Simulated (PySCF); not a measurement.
Calculation: PySCF with r2SCAN-D4/def2-TZVP // r2SCAN-D4/def2-SVP. All species are isolated molecules in the gas phase. One relaxed conformer stands for a flexible species; it need not be the lowest. Excitations are Tamm–Dancoff values on a coarser integration grid. The basis has no diffuse functions, so Rydberg states are missing or too high.

Reference species (SMILES): `C[CH2][Sn]([CH2]C)([CH2]C)[CH2]C` (neutral, multiplicity 1).

HOMO: -6.08 eV
S1 oscillator strength: 0.035
HOMO–LUMO gap: 6.34 eV
S1 excitation (TDA): 6.48 eV

Changed species: `C[CH2][Sn]([NH2])([NH2])[NH2]` (1 of 4 NH2 replaced by C2H5; the reference has 4 of 4 NH2 replaced by C2H5).

**Question.** What does the change do to the HOMO, S1 oscillator strength, HOMO–LUMO gap and S1 excitation (TDA)?

**Answer.** the HOMO rises by 0.23 eV, to -5.85 eV; the S1 oscillator strength rises by 0.013, to 0.048; the HOMO–LUMO gap falls by 1.17 eV, to 5.17 eV; the S1 excitation (TDA) falls by 1.10 eV, to 5.38 eV.
